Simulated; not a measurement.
Abridged output of a molecular run:

```
Functional definition: HF
1802 factors; integrals over basis functions are off by at most 1.0e-3 eV
mean field evaluation 1: about -21928.2983 eV, gradient 3.5e1 eV
mean field evaluation 2: about -21928.5882 eV, gradient 3.5e1 eV
mean field evaluation 4: about -21932.1621 eV, gradient 3.7e0 eV
mean field evaluation 8: about -21932.2198 eV, gradient 2.6e-1 eV
mean field -21932.22018311 eV, -805.9942255366 hartree, gradient 2.2e-6 eV, S^2 0.000000; 0 other end points of the search recorded, 0 dependent functions left out
13 core orbitals not correlated: weight in the atoms' cores, before any rotation towards them, 1.000 or more for the frozen orbitals, at most 0.000 for the correlated occupied ones
reference -21932.22018311 eV, -805.9942255366 hartree; 16, 16 occupied and 288, 288 virtual orbitals, 1802 factors
second order -22.80631673 eV of doubles, -0.00000000 eV of singles
cycle   1  -23.98583646 eV  change    -1.2e0 eV  update   9.9e-2
cycle   2  -24.59928290 eV  change   -6.1e-1 eV  update   2.8e-2
cycle   3  -24.68373273 eV  change   -8.4e-2 eV  update   1.1e-2
cycle   4  -24.67918262 eV  change    4.6e-3 eV  update   2.7e-3
cycle   5  -24.67871174 eV  change    4.7e-4 eV  update   1.0e-3
cycle   6  -24.67860680 eV  change    1.0e-4 eV  update   2.9e-4
cycle   7  -24.67852790 eV  change    7.9e-5 eV  update   9.8e-5
cycle   8  -24.67853685 eV  change   -9.0e-6 eV  update   3.4e-5
perturbative correction -1.00645416 eV, -0.0369865082 hartree
Total energy: -21957.90517413 eV, -806.9381315465 hartree
```

Its atoms:

```xyz
15

C     1.3404    0.9959    1.7915
C     0.3967    1.6504    0.8049
S    -1.0718    0.6439    0.4012
Si   -0.2227   -0.7969   -0.9195
C    -1.6283   -1.7673   -1.6676
H     1.7641    0.0747    1.3869
H     2.1674    1.6711    2.0302
H     0.8220    0.7456    2.7187
H    -0.0116    2.5765    1.2148
H     0.9059    1.9087   -0.1262
H     0.5697   -0.0793   -1.9589
H     0.7149   -1.7137   -0.2115
H    -2.2043   -2.2732   -0.8898
H    -2.3009   -1.1106   -2.2225
H    -1.2416   -2.5259   -2.3523
```

Problem. Which basis set was used?
A. def2-SVP
B. def2-TZVPP
C. def2-QZVPP
D. def2-TZVPPD

Solution. B. It gives 317 functions.

Problem. Write the keys of the input that set method, charge and spin (a neutral closed shell needs none for the last two).

Solution. 
```yaml
correlation: {method: ccsd_t}
```

Wall time of a run on this molecule (15 atoms): CCSD(T)/def2-TZVPP single point, 4.6 s. It ran on one NVIDIA H100 GPU, with 2 threads of AMD EPYC 7R13. The host and GPU were shared with other jobs. The program was a development build.
